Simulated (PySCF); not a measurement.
PySCF input (TPSSh/def2-TZVPD):

```python
from pyscf import gto, scf, dft

mol = gto.M(
    atom='''
    Sb    0.01053139    0.00269813    0.58266342
    Cl    0.93192439   -1.47042764   -0.88433446
    Cl   -0.96351856    1.46233327   -0.86365582
    ''',
    basis='def2-tzvpd',
    ecp='def2-tzvp',
    charge=1,
    spin=0,
    verbose=4,
)

mf = dft.RKS(mol, xc='tpssh').density_fit(auxbasis='def2-universal-jkfit')
mf.grids.level = 3
mf.conv_tol = 1e-9
mf.max_cycle = 100
mf.max_memory = 1500
mf.kernel()
if not mf.converged:
    mf = mf.newton()
    mf.kernel(mf.make_rdm1())
mf.analyze()
```

Output:

```
ECP def2-tzvp not found for  Cl
PySCF version 2.14.0

[INPUT] verbose = 4
[INPUT] num. atoms = 3
[INPUT] num. electrons = 56
[INPUT] charge = 1
[INPUT] spin (= nelec alpha-beta = 2S) = 0
[INPUT] symmetry False subgroup None
[INPUT] Mole.unit = angstrom
[INPUT] Symbol           X                Y                Z      unit          X                Y                Z       unit  Magmom
[INPUT]  1 Sb     0.010531390000   0.002698130000   0.582663420000 AA    0.019901442811   0.005098726748   1.101074286602 Bohr   0.0
[INPUT]  2 Cl     0.931924390000  -1.470427640000  -0.884334460000 AA    1.761081865902  -2.778705525591  -1.671149931915 Bohr   0.0
[INPUT]  3 Cl    -0.963518560000   1.462333270000  -0.863655820000 AA   -1.820786194335   2.763409383140  -1.632072965687 Bohr   0.0

nuclear repulsion = 225.770875766558
number of shells = 50
number of NR pGTOs = 241
number of NR cGTOs = 148
basis = def2-tzvpd
ecp = def2-tzvp

******** <class 'pyscf.df.df_jk.DFRKS'> ********
method = DFRKS
initial guess = minao
damping factor = 0
level_shift factor = 0
DIIS = <class 'pyscf.scf.diis.CDIIS'>
diis_start_cycle = 1
diis_space = 8
diis_damp = 0
SCF conv_tol = 1e-09
SCF conv_tol_grad = None
SCF max_cycles = 100
direct_scf = False
XC library pyscf.dft.libxc version 7.1.2
    S. Lehtola, C. Steigemann, M. J. T. Oliveira, and M. A. L. Marques,  SoftwareX 7, 1–5 (2018)
XC functionals = tpssh
    V. N. Staroverov, G. E. Scuseria, J. Tao, and J. P. Perdew,  J. Chem. Phys. 119, 12129 (2003)
radial grids:
    Treutler-Ahlrichs [JCP 102, 346 (1995); DOI:10.1063/1.469408] (M4) radial grids

becke partition: Becke, JCP 88, 2547 (1988); DOI:10.1063/1.454033
pruning grids: <function nwchem_prune>
grids dens level: 3
symmetrized grids: False
atomic radii adjust function: <function treutler_atomic_radii_adjust>
small_rho_cutoff = 0
Set gradient conv threshold to 3.16228e-05
Initial guess from minao.
tot grids = 59720
******** <class 'pyscf.df.df.DF'> ********
auxbasis = def2-universal-jkfit
init E= -1122.59745112732
  HOMO = -0.653513380204835  LUMO = -0.627569747838613  gap/eV = 0.70596
cycle= 1 E= -1157.99046345023  delta_E= -35.4  |g|= 3.38  |ddm|= 15.5
  HOMO = -0.218879073453878  LUMO = -0.186410876437052  gap/eV = 0.88350
cycle= 2 E= -1153.60221131044  delta_E= 4.39  |g|=  5.8  |ddm|= 8.62
  HOMO = -0.524303855462795  LUMO = -0.355835526078829  gap/eV = 4.58426
cycle= 3 E= -1160.26816999822  delta_E= -6.67  |g|=  0.7  |ddm|= 5.28
[...]
cycle= 13 E= -1160.40063007373  delta_E=    0  |g|= 1.75e-06  |ddm|= 5.7e-06
  HOMO = -0.523977662276363  LUMO = -0.391019460583351  gap/eV = 3.61798
Extra cycle  E= -1160.40063007373  delta_E= 5.46e-12  |g|= 2.58e-06  |ddm|= 4.59e-06
converged SCF energy = -1160.40063007373
**** SCF Summaries ****
Total Energy =                       -1160.400630073725551
Nuclear Repulsion Energy =             225.770875766558248
One-electron Energy =                -2127.609473299255569
Two-electron Energy =                  741.437967458971798
Two-electron Coulomb Energy =          817.039688415047749
DFT Exchange-Correlation Energy =      -75.601720956075980
HOMO-LUMO gap [eV] =                     3.617976950793579
**** MO energy ****
MO #1   energy= -101.609003978882  occ= 2
MO #2   energy= -101.609000893123  occ= 2
MO #3   energy= -9.60968923323088  occ= 2
MO #4   energy= -9.60968654541908  occ= 2
MO #5   energy= -7.35506284095689  occ= 2
MO #6   energy= -7.35506090425087  occ= 2
MO #7   energy= -7.35117149961583  occ= 2
MO #8   energy= -7.35116753857297  occ= 2
MO #9   energy= -7.34834180959944  occ= 2
MO #10  energy= -7.34833913960101  occ= 2
MO #11  energy= -5.95687562271632  occ= 2
MO #12  energy= -4.20156357531362  occ= 2
MO #13  energy= -4.19423801406654  occ= 2
MO #14  energy= -4.19157031634799  occ= 2
MO #15  energy= -1.58018614423242  occ= 2
MO #16  energy= -1.57768409111021  occ= 2
MO #17  energy= -1.57532331885297  occ= 2
MO #18  energy= -1.572632146602    occ= 2
MO #19  energy= -1.56945384483132  occ= 2
MO #20  energy= -1.0427710782727   occ= 2
MO #21  energy= -1.01501675374757  occ= 2
MO #22  energy= -0.777517206817876 occ= 2
MO #23  energy= -0.613341525456985 occ= 2
MO #24  energy= -0.57691694447117  occ= 2
MO #25  energy= -0.566245342276601 occ= 2
MO #26  energy= -0.53679654717643  occ= 2
MO #27  energy= -0.525098783105408 occ= 2
MO #28  energy= -0.523977662276363 occ= 2
MO #29  energy= -0.391019460583351 occ= 0
MO #30  energy= -0.280735296764116 occ= 0
MO #31  energy= -0.278821092612304 occ= 0
MO #32  energy= -0.15564866326043  occ= 0
MO #33  energy= -0.108193493876512 occ= 0
MO #34  energy= -0.0995592072774762 occ= 0
MO #35  energy= -0.0948983594382841 occ= 0
MO #36  energy= -0.0936790230138265 occ= 0
MO #37  energy= -0.092778236484675 occ= 0
MO #38  energy= -0.0898850583752892 occ= 0
MO #39  energy= -0.0745422060634367 occ= 0
MO #40  energy= -0.0643771551881611 occ= 0
MO #41  energy= -0.0508405585066032 occ= 0
MO #42  energy= -0.0418734162523562 occ= 0
MO #43  energy= -0.0319658012491836 occ= 0
MO #44  energy= -0.0232182118605909 occ= 0
MO #45  energy= -0.00832222253279963 occ= 0
MO #46  energy= -0.00664525950139366 occ= 0
MO #47  energy= 0.00825884052102444 occ= 0
MO #48  energy= 0.0151164918261661 occ= 0
MO #49  energy= 0.0351449328517545 occ= 0
MO #50  energy= 0.046530530960914  occ= 0
MO #51  energy= 0.0514178687907604 occ= 0
MO #52  energy= 0.0688436056305763 occ= 0
MO #53  energy= 0.0693577841072024 occ= 0
MO #54  energy= 0.0702454314617282 occ= 0
MO #55  energy= 0.0777655909545581 occ= 0
MO #56  energy= 0.0986237994087553 occ= 0
MO #57  energy= 0.0990830516299701 occ= 0
MO #58  energy= 0.157774658170996  occ= 0
MO #59  energy= 0.159381835068319  occ= 0
MO #60  energy= 0.169655288943793  occ= 0
MO #61  energy= 0.180384764953659  occ= 0
MO #62  energy= 0.216293506328547  occ= 0
MO #63  energy= 0.224092050714841  occ= 0
MO #64  energy= 0.238018576626107  occ= 0
MO #65  energy= 0.302885451757862  occ= 0
MO #66  energy= 0.311898616363925  occ= 0
MO #67  energy= 0.315260603078249  occ= 0
MO #68  energy= 0.336968441680253  occ= 0
MO #69  energy= 0.349282737987029  occ= 0
MO #70  energy= 0.362967837081987  occ= 0
MO #71  energy= 0.37489100709855   occ= 0
MO #72  energy= 0.388699652359575  occ= 0
MO #73  energy= 0.394829636562804  occ= 0
MO #74  energy= 0.397820564394671  occ= 0
MO #75  energy= 0.409849003877586  occ= 0
MO #76  energy= 0.415134643268883  occ= 0
MO #77  energy= 0.438057678811933  occ= 0
MO #78  energy= 0.457619880161795  occ= 0
MO #79  energy= 0.50406839246264   occ= 0
MO #80  energy= 0.556280069261537  occ= 0
MO #81  energy= 0.576331046707335  occ= 0
MO #82  energy= 0.597130817182601  occ= 0
MO #83  energy= 0.597862181300769  occ= 0
MO #84  energy= 0.614069494830095  occ= 0
MO #85  energy= 0.659337084223468  occ= 0
MO #86  energy= 0.672289116107986  occ= 0
MO #87  energy= 0.689185632063885  occ= 0
MO #88  energy= 0.71415459807677   occ= 0
MO #89  energy= 0.742604949686221  occ= 0
MO #90  energy= 0.757345436720941  occ= 0
MO #91  energy= 1.00813738659723   occ= 0
MO #92  energy= 1.01847317424493   occ= 0
MO #93  energy= 1.05643710982107   occ= 0
MO #94  energy= 1.07102637789904   occ= 0
MO #95  energy= 1.10490637464135   occ= 0
MO #96  energy= 1.17893791026603   occ= 0
MO #97  energy= 1.18329704852406   occ= 0
MO #98  energy= 1.69091624192584   occ= 0
MO #99  energy= 1.69391750124676   occ= 0
MO #100 energy= 1.69518047068878   occ= 0
MO #101 energy= 1.70416555771841   occ= 0
MO #102 energy= 1.73107578755143   occ= 0
MO #103 energy= 1.74732934052344   occ= 0
MO #104 energy= 1.749736954229     occ= 0
MO #105 energy= 1.75008130942174   occ= 0
MO #106 energy= 1.78136393910942   occ= 0
MO #107 energy= 1.79214397375018   occ= 0
[...]
```
